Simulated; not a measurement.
`C[SiH2][Se]C=O` → `O=C[SeH]` + `C[SiH]`  (silylene formation by 1,1-elimination)

Program: an electronic-structure code. Geometries: PBE0-D4/def2-TZVP. ΔE: electronic, gas phase. CCSD(T)/CBS is the MP2 limit (def2-TZVPP, def2-QZVPP) plus CCSD(T) − MP2 in def2-TZVPP, frozen cores. This one scheme is used for every species. DFT in def2-TZVPP. B3LYP here is the variant with VWN-RPA as its local correlation; programs differ in this. For Se outer-core shells are correlated without core-valence functions, which leaves a few kJ/mol of doubt a bond. Scalar relativity is left out up to krypton. Each species was taken in one conformer, which may not be the lowest.

Task: Is it downhill or uphill in electronic energy at CCSD(T)/CBS, and by how much? (Best estimate.)

Result: Computed: Uphill: ΔE = +301.6 kJ/mol.

Task: What do these levels give: PBE-D4, B3LYP-D4, ωB97X-V, B2PLYP, PBE, B3LYP, HF/def2-TZVPP, CCSD/def2-TZVPP, CCSD(T)/def2-TZVPP, HF/def2-QZVPP, MP2/def2-QZVPP, SCS-MP2/def2-QZVPP? (Estimate.)

Result: The calculation gave: PBE-D4 300.6, B3LYP-D4 291.8, ωB97X-V 305.6, B2PLYP 291.2, PBE 290.7, B3LYP 275.9, HF/def2-TZVPP 276.8, CCSD/def2-TZVPP 285.7, CCSD(T)/def2-TZVPP 291.2, HF/def2-QZVPP 276.8, MP2/def2-QZVPP 321.0, SCS-MP2/def2-QZVPP 305.7 kJ/mol.

Largest T1 diagnostic among the species: 0.015.

In def2-TZVPP, CCSD(T) changes the Hartree–Fock value by +14.4 kJ/mol (the triples alone add +5.5 kJ/mol) and MP2 changes it by +38.2 kJ/mol. The D4 term adds +15.8 kJ/mol with B3LYP and +8.8 kJ/mol with PBE0; it sums over pairs of atoms, weighted by their polarisabilities, and B3LYP, whose exchange is more repulsive, gets the larger term. From PBE to PBE0 (25 % exact exchange), in def2-TZVPP and without D4, ΔE moves by +11.2 kJ/mol.

Wall times of runs on species here (5 to 11 atoms): PBE-D4/def2-TZVPP single point (3 runs), 1.1 to 3.2 s each on 2 to 4 threads; wB97X-V/def2-TZVPP single point (3 runs), 2.8 to 11 s each on 2 to 4 threads; MP2/def2-QZVPP single point (2 runs), 16 to 35 s each on 2 to 4 threads; CCSD(T)/def2-QZVPP single point, 3.9 min on 2 threads. They ran on Arm Neoverse N1 or Arm Neoverse V1 (where recorded). Some hosts were shared with other jobs. The program was a development build.
